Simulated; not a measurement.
Reactions of `NB(F)Cl`.

Isolated molecules relaxed with PBE0-D4/def2-TZVP; ΔE leaves out vibrations. CCSD(T)/CBS adds triple-zeta CCSD(T) − MP2 to the extrapolated MP2 energy (def2 sets, frozen cores). This one scheme is used for every species. Functionals use def2-TZVPP. B3LYP here is the variant with VWN-RPA as its local correlation; programs differ in this. def2 core potentials past Kr. For Br, Ge, Mg, Se, Sn outer-core shells are correlated without core-valence functions, which leaves a few kJ/mol of doubt a bond. Scalar relativity is left out up to krypton. One conformer a species, not always the lowest.

```
                                                        reaction  r2SCAN-D4 (kJ/mol)  PBE0-D4 (kJ/mol)  ωB97M-V (kJ/mol)  B3LYP-D4 (kJ/mol)  CCSD(T)/CBS(def2) (kJ/mol)
                            `NB(F)Cl` + CH₃OH → `COB(F)Cl` + NH₃                 -19               -15               -18                -19                         -20
               `NB(F)Cl` + `N[SiH2]CF` → `NB(F)F` + `N[SiH2]CCl`                 -95               -95               -96                -96                        -103
 `NB(F)Cl` + `C[SiH](F)[SiH2]F` → `FB(F)Cl` + `C[SiH](F)[SiH2]N`                  63                62                63                 65                          64
       `NB(F)Cl` + `S[SiH2]C[SeH]` → `FB(Cl)[SeH]` + `NC[SiH2]S`                 104               103               108                107                         106
                `NB(F)Cl` + `[MgH][Br]` → `NBCl` + `[F][Mg][Br]`                 -42               -39               -39                -44                         -53
`NB(F)Cl` + `C[SiH2][GeH2][SH]` → `NB(S)Cl` + `C[SiH2][GeH2][F]`                  72                74                73                 71                          72
                         `NB(F)Cl` + `OC=S` → `NB(Cl)OC=S` + H–F                  37                31                33                 31                          24
                                   `NB(F)Cl` + H₂ → `NBCl` + H–F                 116               104               110                110                         102
                     `NB(F)Cl` + `CC(C)N` → `CC(C)NB(F)Cl` + NH₃                  -8                -9                -8                -10                         -10
      `NB(F)Cl` + `[SH][SnH2][Cl]` → `NB(F)S` + `[Cl][SnH2][Cl]`                   0                 1                 1                  0                           1
```

Largest T1 diagnostic: 0.018, for `OC=S`.

Wall times of runs on species here (2 to 15 atoms): PBE0-D4/def2-TZVPP single point (28 runs), 0.05 to 5.5 s each on 2 to 4 threads, plus one NVIDIA H100 GPU for one of the runs; B3LYP-D4/def2-TZVPP single point (28 runs), 0.1 to 8 s each on 2 to 4 threads, plus one NVIDIA H100 GPU for one of the runs; PBE0-D4/def2-TZVP relaxation (28 runs), 0.15 to 69 s each on 2 to 4 threads, plus one NVIDIA H100 GPU for one of the runs; PBE0-D4/def2-TZVP vibrational analysis (23 runs), 0.15 s to 3.1 min each on 2 to 4 threads. They ran on various AMD EPYC, Arm Neoverse and Intel Xeon processors (where recorded). Some hosts and some GPUs were shared with other jobs. The program was a development build.
